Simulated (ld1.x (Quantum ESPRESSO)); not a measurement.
## americium (Am), RRKJ: configuration errors across variants

```
Element                 : Am (Z = 95)
Generator               : ld1.x (Quantum ESPRESSO) 7.5
Type                    : norm-conserving RRKJ (Kleinman–Bylander form)
Functional              : LDA (PZ)
Relativity              : scalar-relativistic
Frozen core             : [Xe] 4f14 5d10 5f6
Valence charge          : 11
Reference configuration : 6s2 6p6 6d1 7s0.5 7p0 (charge +1.5)
Partial waves           : 6p (bound): rc 2.50 bohr; 6d (bound): rc 3.40 bohr; 6f channel at -0.1 Ry: rc 2.65 bohr; 6s (bound): rc 2.20 bohr
Local potential         : the s channel
Core correction         : none
```

Occupied shells without a wave of their own: 7s. They enter only through the test configuration that unscreens the potential.

All-electron excitation energies from the reference (eV): (1) 6s2 6p6 6d1 7s2 7p0 -13.013; (2) 6s2 6p6 6d1 7s1 7p0 -5.740; (3) 6s2 6p6 6d1 7s0 7p0 7.214; (4) 6s2 6p6 6d1 7s1 7p1 -9.450; (5) 6s2 6p6 6d0 7s2 7p0 -7.528; (6) 6s2 6p6 6d0 7s2 7p1 -11.481; (7) 6s2 6p6 6d1 7s0 7p2 -5.603.

For the base: The 7s level has no wave, so the channel is fitted at the deeper level alone: the likely source of the large errors.

On the changes marked as counting shells twice: ld1.x takes every shell without a wave as core, so the model core holds the marked electrons as well and exchange and correlation see them twice. This cancels in the reference configuration, but the file is broken for other ones, and its errors say nothing about a proper core correction.

Tests that are not counted but printed errors over 1 eV. “local potential the p channel”: 6s2 6p6 6d0 7s2 7p1 (solver errors, printed error +1.7 eV); 6s2 6p6 6d1 7s0 7p2 (solver errors, printed error -22.1 eV).

3 further variants failed, have other tests or another functional or relativity, and are left out.

A true bound ghost makes a file unfit for plane-wave use even where its test errors are small: the radial tests pick states by their node count and pass the ghost by. Where a test does run into it, the solver fails or the error is huge.

The file “base” misses its own reference levels by 2.4 eV. The file “wave 6f channel at -0.1 Ry: rc 2.65 bohr becomes 6f channel at -0.1 Ry: rc 3.18 bohr” misses its own reference levels by 2.4 eV. The file “wave 6s (bound): rc 2.20 bohr becomes 6s (bound): rc 2.22 bohr” misses its own reference levels by 2.4 eV. The file “core correction a·sin(br)/r model core inside 2.08 bohr (7s counted twice)” misses its own reference levels by 2.4 eV. The file “local potential the p channel” misses its own reference levels by 2.7 eV. The file “wave 6f channel at -0.1 Ry: rc 2.65 bohr becomes 6f channel at -0.18 Ry: rc 2.65 bohr” misses its own reference levels by 2.4 eV.

Errors AE − PS in meV (a dash: test not solved or not reliable):

```csv
change,(1),(2),(3),(4),(5),(6),(7),bound ghosts
base,+2560,+1080,-1389,+1148,+3340,+3191,-657,f
wave 6f channel at -0.1 Ry: rc 2.65 bohr becomes 6f channel at -0.1 Ry: rc 3.18 bohr,+2560,+1080,-1389,+1148,+3340,+3191,-657,none
wave 6s (bound): rc 2.20 bohr becomes 6s (bound): rc 2.22 bohr,+2560,+1080,-1389,+1148,+3340,+3191,-657,f
core correction a·sin(br)/r model core inside 2.08 bohr (7s counted twice),+2375,+1055,-1419,+953,+3290,+2968,-931,f
local potential the p channel,+2815,+1193,-1546,–,+3659,–,–,f
wave 6f channel at -0.1 Ry: rc 2.65 bohr becomes 6f channel at -0.18 Ry: rc 2.65 bohr,+2560,+1080,-1389,+1148,+3340,+3191,-657,f
```

Q: Give the same row for: wave 6d (bound): rc 3.40 bohr becomes 6d (bound): rc 3.62 bohr.

A: +2555, +1079, -1389, +1146, +3334, +3186, -657; bound ghosts: f.

Run times: 7 timed runs behind this needed 2.8 to 3.1 s of wall time each (median 2.9 s), on one thread (processor not recorded).
